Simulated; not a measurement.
Es LIV, 46 electrons, occupied as [Kr] 4d10.

Calculated with a radial shooting solver on a logarithmic mesh with Libxc functionals: scalar-relativistic Kohn-Sham, r2SCAN, spin-polarised, spherical densities, finite nucleus; meta-GGA in the generalised Kohn-Sham scheme; Fermi nuclear charge, rms radius 5.85 fm (estimated from 0.836 A^(1/3) + 0.57 fm).

Energy parts (eV):
| part | energy |
|---|---|
| total | -865584.45 |
| kinetic | 1063145.26 |
| electron-nucleus | -2095959.67 |
| Hartree | 178874.63 |
| exchange-correlation | -11644.66 |

Orbitals (lengths in bohr, moments of r in powers of bohr; r(90%) holds 90 % of the orbital's charge):
orbital,occ.,eigenvalue (eV),<r^4>,<r^2>,r(90%)
1s,2,-141815.8,1.313e-07,0.0002114,0.0228
2s,2,-29495.51,0.00001728,0.003124,0.0802
2p,6,-24331.91,0.00001708,0.002917,0.0799
3s,2,-9582.210,0.0005865,0.01974,0.193
3p,6,-8159.831,0.0007322,0.02171,0.204
3d,10,-7079.559,0.0005625,0.01812,0.192
4s,2,-4232.387,0.009193,0.08117,0.381
4p,6,-3726.929,0.01207,0.09250,0.408
4d,10,-3297.398,0.01281,0.09364,0.417
5s,0,-2335.353,0.08119,0.2460,0.652
5p,0,-2114.511,0.1061,0.2807,0.697

The highest occupied level is 4d at -3297.4 eV. For comparison, the ionisation energy in NIST's Atomic Spectra Database is 3294 eV (theoretical). In exact Kohn-Sham theory the highest level is minus the ionisation energy, but local and semilocal functionals leave it too shallow, through self-interaction and a potential that decays too fast; potentials with the right tail come closer. The density falls to 0.001 e/bohr^3 at r = 0.82 bohr. Summed over all electrons, <r^2> = 2.029 bohr^2, which gives a Langevin (diamagnetic) susceptibility term of -1.61 x 10^-6 cm^3/mol. The electron density at the nucleus is 1.254e+07 e/bohr^3 (large components only).

Beside tabulated values, note that scalar-relativistic runs lack spin-orbit coupling.

Run time: the run behind this took 0.25 s of wall time on one thread (processor not recorded).
